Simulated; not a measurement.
Breaking the Sn1–H2 bond in H2Sn (SMILES [SnH2]) (multiplicity 1 held, fragments rigid). Energies count from the point at 1.780 Å.
Geometry at that point (charge 0, multiplicity 1):
```xyz
3

Sn     0.0066    -0.0006     0.0477
H     -0.1750    -1.2509    -1.2068
H     -0.1544     1.2789    -1.1799
```

| level | energy at R = 5.697 Å (kcal/mol) | cost |
|---|---|---|
| R-HF/def2-TZVPP | 133.02 | - |
| R-PBE/def2-TZVPP | 87.85 | ×1 |
| U-PBE/def2-TZVPP | 64.68 | - |
| R-r2SCAN/def2-TZVPP | 95.63 | ×1 |
| R-B3LYP/def2-TZVPP | 96.56 | ×0.7 |
| U-B3LYP/def2-TZVPP | 66.36 | - |
| R-wB97X-V/def2-TZVPP | 127.37 | ×2 |
| U-wB97X-V/def2-TZVPP | 67.34 | - |
| R-MP2/def2-TZVPP | 94.39 | - |
| U-MP2/def2-TZVPP | 60.08 | - |
| R-SCS-MP2/def2-TZVPP | 86.25 | - |
| U-SCS-MP2/def2-TZVPP | 62.44 | - |
| R-CCSD/def2-TZVPP | 72.54 | - |
| U-CCSD/def2-TZVPP | 64.74 | - |
| R-CCSD(T)/def2-TZVPP | 50.24 | ×3 |
| U-CCSD(T)/def2-TZVPP | 65.16 | - |
| R-CCSDT(Q)/def2-TZVPP | 64.80 | ×40 |
| SC-NEVPT2 on CASSCF(2,2)/def2-TZVPP | 61.72 | - |
| FIC-MRCISD on CASSCF(2,2)/def2-TZVPP | 64.91 | - |
| FIC-MRCISD+Q on CASSCF(2,2)/def2-TZVPP | 65.54 | - |

The rows run from 50.24 (R-CCSD(T)/def2-TZVPP) to 133.02 kcal/mol (R-HF/def2-TZVPP). At this distance R-CCSD ends too high (72.54) and R-CCSD(T) too low (50.24), against 65.54 from FIC-MRCISD+Q: this is a failure of these methods on a closed-shell reference as the bond breaks, and neither value is the bond's true energy. In def2-TZVPP the value moves U-MP2 60.08, U-CCSD 64.74, U-CCSD(T) 65.16, a shift of 5.08 from U-MP2 to U-CCSD(T). The 3 U-functionals in def2-TZVPP without D3 or D4 span 2.66, from U-PBE to U-wB97X-V.

Restricted levels (R-, RO-) in cc, def2 and unpolarised 6-31G sets keep to the state of the molecule at rest. Unrestricted levels (U-) break spin symmetry where that is lower. Active spaces are followed from a long bond inwards. Levels need not reach the same state.

Cores are frozen in the correlated methods. Filled d and f shells under p-block atoms count as core.

Doubts at one or more of the structures used: a restricted determinant that unrestricted orbitals would lower (R-HF/def2-TZVPP, R-PBE/def2-TZVPP, R-r2SCAN/def2-TZVPP, R-B3LYP/def2-TZVPP, R-wB97X-V/def2-TZVPP, R-MP2/def2-TZVPP, R-SCS-MP2/def2-TZVPP, R-CCSD/def2-TZVPP, R-CCSD(T)/def2-TZVPP, R-CCSDT(Q)/def2-TZVPP); a spin-contaminated determinant (U-PBE/def2-TZVPP, U-B3LYP/def2-TZVPP, U-wB97X-V/def2-TZVPP, U-MP2/def2-TZVPP, U-SCS-MP2/def2-TZVPP, U-CCSD/def2-TZVPP, U-CCSD(T)/def2-TZVPP); other coupled-cluster roots lie near (R-CCSD/def2-TZVPP, R-CCSD(T)/def2-TZVPP, R-CCSDT(Q)/def2-TZVPP); T1 above 0.05 (R-CCSD/def2-TZVPP, U-CCSD/def2-TZVPP, R-CCSD(T)/def2-TZVPP, U-CCSD(T)/def2-TZVPP, R-CCSDT(Q)/def2-TZVPP).

Codes used: unnamed code (Gaussian basis) for Hartree–Fock, density functionals and correlated methods. Each number belongs to the level named beside it. In def2 rows elements past Kr take small-core potentials, without spin–orbit coupling.

Costs are rough ratios of core time to R-PBE/def2-TZVPP (about 1.2 s over the structures, on one shared machine); a dash marks a level with no comparable run of its own.

The program is a code for electronic structure.
